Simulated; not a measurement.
Pr+, 58 electrons, occupied as [Xe] 4f3 6s0.5 5f0.5 (fractional occupations, a model configuration).

Calculated with a radial shooting solver on a logarithmic mesh with Libxc functionals: Dirac Kohn-Sham, B86b exchange with PBE correlation, spin-unpolarised, spherical densities, point nucleus; open shells fill j = l - 1/2 first.

Energy parts (hartree):
total: -9243.1850
kinetic: 9943.0344
electron-nucleus: -22538.9329
Hartree: 3570.1142
exchange-correlation: -217.4007

Orbitals (lengths in bohr, moments of r in powers of bohr; r(max) is where P^2 peaks):
| orbital | occ. | eigenvalue (hartree) | <r> | r(max) | <r^4> | <1/r> |
|---|---|---|---|---|---|---|
| 1s1/2 | 2 | -1535.812 | 0.02409 | 0.01541 | 1.645e-06 | 64.71 |
| 2s1/2 | 2 | -247.1895 | 0.1026 | 0.08739 | 0.0002689 | 15.28 |
| 2p1/2 | 2 | -233.6192 | 0.08604 | 0.06650 | 0.0001687 | 15.26 |
| 2p3/2 | 4 | -215.8931 | 0.09235 | 0.07185 | 0.0002121 | 13.77 |
| 3s1/2 | 2 | -53.54038 | 0.2719 | 0.2492 | 0.01086 | 5.527 |
| 3p1/2 | 2 | -47.77213 | 0.2617 | 0.2361 | 0.01007 | 5.440 |
| 3p3/2 | 4 | -44.26010 | 0.2740 | 0.2476 | 0.01197 | 5.067 |
| 3d3/2 | 4 | -34.20258 | 0.2452 | 0.1986 | 0.009066 | 4.935 |
| 3d5/2 | 6 | -33.44572 | 0.2491 | 0.2019 | 0.009567 | 4.840 |
| 4s1/2 | 2 | -10.86162 | 0.6225 | 0.5793 | 0.2787 | 2.290 |
| 4p1/2 | 2 | -8.70374 | 0.6404 | 0.5878 | 0.3263 | 2.185 |
| 4p3/2 | 4 | -7.94865 | 0.6682 | 0.6125 | 0.3867 | 2.061 |
| 4d3/2 | 4 | -4.40806 | 0.7219 | 0.6313 | 0.5995 | 1.840 |
| 4d5/2 | 6 | -4.27566 | 0.7319 | 0.6394 | 0.6336 | 1.809 |
| 5s1/2 | 2 | -1.71323 | 1.508 | 1.355 | 9.667 | 0.8799 |
| 5p1/2 | 2 | -1.14062 | 1.700 | 1.487 | 16.54 | 0.7721 |
| 5p3/2 | 4 | -1.03795 | 1.786 | 1.558 | 20.21 | 0.7291 |
| 6s1/2 | 0.5 | -0.33716 | 3.954 | 3.511 | 457.8 | 0.3206 |
| 5d3/2 | 0 | -0.33000 | 2.753 | 2.153 | 143.7 | 0.4694 |
| 4f5/2 | 3 | -0.32800 | 1.155 | 0.6901 | 11.37 | 1.195 |
| 5d5/2 | 0 | -0.32208 | 2.804 | 2.191 | 154.5 | 0.4604 |
| 4f7/2 | 0 | -0.31538 | 1.174 | 0.6954 | 12.44 | 1.180 |
| 6p1/2 | 0 | -0.23067 | 4.879 | 4.262 | 1102 | 0.2587 |
| 6p3/2 | 0 | -0.21942 | 5.101 | 4.460 | 1312 | 0.2470 |
| 5f5/2 | 0.5 | -0.07585 | 10.01 | 9.425 | 17840 | 0.1168 |
| 5f7/2 | 0 | -0.07578 | 10.02 | 9.438 | 17920 | 0.1169 |

The highest occupied level is 5f5/2 at -2.064 eV. The configuration is held as typed, so some empty levels lie below it. The density falls to 0.001 e/bohr^3 at r = 4.17 bohr. Summed over all electrons, <r^2> = 107.5 bohr^2, which gives a Langevin (diamagnetic) susceptibility term of -85.2 x 10^-6 cm^3/mol.

Cost: the calculation behind this needed 0.24 s of wall time on one thread (processor not recorded).
